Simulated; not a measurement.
Reactions of C$_{3}$H$_{6}$ClIn (`C=C[CH2][InH][Cl]`).

Calculated with an electronic-structure code (gas phase, PBE0-D4/def2-TZVP geometries, no zero-point term in ΔE). CCSD(T)/CBS adds triple-zeta CCSD(T) − MP2 to the extrapolated MP2 energy (def2 sets, frozen cores). This one scheme is used for every species, atoms too. Functionals use def2-TZVPP. No spin–orbit coupling; open shells (•) take unrestricted orbitals. Spin–orbit coupling would lower the free atoms: a little for C, Cl; strongly for In. def2 core potentials past Kr. Bonds to Ga, In are less sure, by a few kJ/mol each and by 10 to 20 or more in all where they break to atoms, as the def2 sets lack core-valence functions. Scalar relativity is left out up to krypton. One conformer a species, not always the lowest.

| reaction | CCSD/CBS(def2) (kcal/mol) | PBE-D4 (kcal/mol) | MP2/CBS(def2) (kcal/mol) | HF/CBS(def2) (kcal/mol) | CCSD(T)/CBS(def2) (kcal/mol) |
| --- | --- | --- | --- | --- | --- |
| `C=C[CH2][InH][Cl]` + acetic acid → `C=CCOC(C)=O` + `[Cl][InH2]` | 17.1 | 17.0 | 20.8 | 11.5 | 17.5 |
| `C=C[CH2][InH][Cl]` + `[OH][GaH][Cl]` → `[OH][InH][Cl]` + `C=C[CH2][GaH][Cl]` | 6.2 | 5.7 | 6.6 | 7.9 | 6.0 |
| `C=C[CH2][InH][Cl]` + NH₃ → `C=CCN` + `[Cl][InH2]` | 18.2 | 18.0 | 22.1 | 11.7 | 19.2 |
| `C=C[CH2][InH][Cl]` → 3 C• + Cl• + 6 H• + In• | 931.3 | 961.9 | 957.7 | 704.3 | 946.0 |
| `C=C[CH2][InH][Cl]` + H₂ → `C=C[CH2][InH2]` + HCl | 27.7 | 26.9 | 29.0 | 30.3 | 27.6 |

Largest T1 diagnostic: 0.015, for `[OH][InH][Cl]`.

Wall-clock times of runs on species here (2 to 15 atoms): PBE-D4/def2-TZVPP single point (12 runs), 0.1 to 3.9 s each on 2 to 4 threads, plus one NVIDIA H100 GPU for one of the runs; PBE0-D4/def2-TZVP vibrational analysis (11 runs), 0.15 s to 4 min each on 2 to 4 threads. They ran on AMD EPYC 7R13 or Arm Neoverse V1 (where recorded). Some hosts and some GPUs were shared, so the times are rough. The program was a development build.
